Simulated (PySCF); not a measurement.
## Shieldings and the share of exact exchange

Molecule: SMILES C[B@@H-]([NH3+])C#N, C2H7BN2.

Numbering as in the mapped SMILES `[CH3:1][B@@H-:2]([NH3+:3])[C:4]#[N:5]` (H(Xn): hydrogen on atom n).

GIAO shieldings (ppm, equivalent atoms averaged) in PySCF 2.14.0 with density-fitted response routines on the PBE0-D3(BJ)/def2-SVP geometry, basis pcSseg-2, gas phase, non-relativistic:

```csv
functional,exact exchange (%),σ(B2),σ(N5)
BLYP,0,113.1,-67.9
BP86,0,116.6,-65.7
PBE,0,116.5,-66.8
B3LYP,20,116.9,-71.2
PBE0,25,120.8,-70.3
mPW1PW91,25,120.5,-71.3
HF,100,129.5,-77.3
```

**Question.** Fit each shielding as a line in the percentage of exact exchange.

**Answer.** σ(B2) = 115.7 + 0.14 x (rms 1.5 ppm); σ(N5) = -67.5 − 0.10 x (rms 1.1 ppm). The functionals also differ in their semilocal parts, which the line can't hold; Hartree–Fock has no correlation at all.

**Question.** What does the line predict for BHandHLYP (50 %), and what does the run give?

**Answer.** σ(B2): 122.7 predicted, 121.8 computed; σ(N5): -72.5 predicted, -74.8 computed ppm.

Time and hardware: 8 timed runs behind this (inputs of 12 atoms) took 17 to 43 s of wall time each (median 32 s), on one thread of Arm Neoverse V1. Of these: HF/pcSseg-2 NMR shielding, 17 s; BP86/pcSseg-2 NMR shielding, 43 s. Each time covers all that its run computed. The hosts were shared with other jobs.
